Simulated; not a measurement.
An input meant for Sn4Se4 (charge 0, singlet).

```yaml
crystal:
  periodic: [false, false, false]
  atoms:
    - {symbol: Sn, position_ang: [-1.141638, -0.079594, -2.060526]}
    - {symbol: Sn, position_ang: [-0.544042, -1.906729, 1.273963]}
    - {symbol: Sn, position_ang: [2.323641, 0.046546, -0.390425]}
    - {symbol: Sn, position_ang: [-0.637970, 1.939740, 1.177221]}
    - {symbol: Se, position_ang: [-2.418946, -0.048710, 0.406708]}
    - {symbol: Se, position_ang: [1.188537, 0.083232, 2.145216]}
    - {symbol: Se, position_ang: [0.663816, -2.019462, -1.225865]}
    - {symbol: Se, position_ang: [0.566601, 1.984966, -1.326292]}
basis:
  gaussian: {orbitals: def2-mTZVPP, fitting: {mean_field: cc-pVTZ-jkfit}}
hamiltonian: {xc: {name: wB97X}}
scf: {lower_state_search: light}
output: {forces: true}
```

```sh
$ dft run in.yaml --threads 4 --pin off --events-out ev --progress --plain --max-ram 6963MiB
```

Output, abridged:

```
Functional definition: wB97X
Error: [file] the basis set cc-pVTZ-JKFIT has no functions for Sn
```

In the def2 sets Sn takes a core potential; there is no spin–orbit coupling.

The calculation behind this (8 atoms in its input) lasted 0.1 s of wall time on 4 threads of Arm Neoverse V1. The host was shared, so the time is rough. The program was a development build.
